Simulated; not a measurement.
Polarisabilities and homonuclear dispersion coefficients (atomic units). Method: non-relativistic Kohn-Sham, exchange-only LDA, spin-polarised, spherical densities, point nucleus; open shells are filled with parallel spins first (spin-orbit coupling, left out, can overturn this in heavy ions); computed with a radial shooting solver on a logarithmic mesh with Libxc functionals. Response by self-consistent Sternheimer equations with the Hartree and adiabatic exchange-only LDA kernel. For heavy and open-shell atoms this level of theory can miss by tens of per cent. "Uncoupled" leaves out the induced potential. Quadrupole and octupole values are given only where no p, d or f shell is open. The Sternheimer factor gamma scales a distant field gradient at the nucleus by 1 - gamma.

species      configuration  alpha1 (bohr^3)  alpha1, uncoupled  alpha2 (bohr^5)  alpha3 (bohr^7)     C6     C8  Sternheimer gamma  recommended alpha1
In       [Kr] 4d10 5s2 5p1            92.55              133.8                -                -  983.3      -                  -            65 +/- 4
In+          [Kr] 4d10 5s2            27.27              54.14            164.1             1807  190.1   6606              -17.7                   -
In2+         [Kr] 4d10 5s1            15.39              23.74            55.06            440.0  72.72   1584              -19.9                   -
In3+             [Kr] 4d10            3.449              5.153            9.442            36.57  15.14  182.1              -21.5                   -
In4+              [Kr] 4d9            2.538              3.761                -                -  9.900      -                  -                   -
In5+              [Kr] 4d8            1.957              2.895                -                -  6.802      -                  -                   -
In6+              [Kr] 4d7            1.561              2.315                -                -  4.845      -                  -                   -

Recommended values: Schwerdtfeger and Nagle, table of static dipole polarisabilities (2023 update), measured or computed.

Beside tabulated values, note that relativity, absent from the non-relativistic runs, is large for the heavy elements.

Time and hardware: 7 timed runs behind this took 0.91 to 1.2 s of wall time each (median 0.93 s), on one thread (processor not recorded).
